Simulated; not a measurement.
Excited configurations of the francium ion Fr+: one electron is placed in a higher orbital outside [Hg] 6p5. The ground configuration is [Rn]. All-electron calculation, Dirac Kohn-Sham, PBEsol, spin-unpolarised, spherical densities, point nucleus; open shells fill j = l - 1/2 first. Program: a radial shooting solver on a logarithmic mesh with Libxc functionals. Excitation = E - E(ground); binding = E(ion) - E, where the ion is the core of charge +2; n* = 2/sqrt(2 binding) in atomic units, and the quantum defect is n - n*.

5f5/2: excitation (eV) 16.546; binding (eV) 4.167; n* 3.614; eigenvalue (eV) -2.386; <r> (bohr) 6.024
6d3/2: excitation (eV) 12.492; binding (eV) 8.221; n* 2.573; eigenvalue (eV) -5.378; <r> (bohr) 3.775
6f5/2: excitation (eV) 17.606; binding (eV) 3.107; n* 4.185; eigenvalue (eV) -2.234; <r> (bohr) 10.35
7s1/2: excitation (eV) 11.024; binding (eV) 9.689; n* 2.370; eigenvalue (eV) -7.441; <r> (bohr) 4.435
7p1/2: excitation (eV) 13.463; binding (eV) 7.249; n* 2.740; eigenvalue (eV) -5.507; <r> (bohr) 5.432
7d3/2: excitation (eV) 16.506; binding (eV) 4.207; n* 3.597; eigenvalue (eV) -3.189; <r> (bohr) 8.685

The Delta-SCF ionisation energy is 20.713 eV (NIST Atomic Spectra Database: 22 eV, semi-empirical). Self-interaction in the functional shifts the binding energies and quantum defects, so they are the method's values and not measured ones. Spin polarisation and multiplet splitting are left out, so open shells lie too high by an amount that depends on their filling.

Beside tabulated values, note that spin-unpolarised runs miss the spin-polarisation part of the exchange energy of open shells.

Run times: 8 timed runs behind this took 0.14 to 0.2 s of wall time each (median 0.16 s), on one thread (processor not recorded).
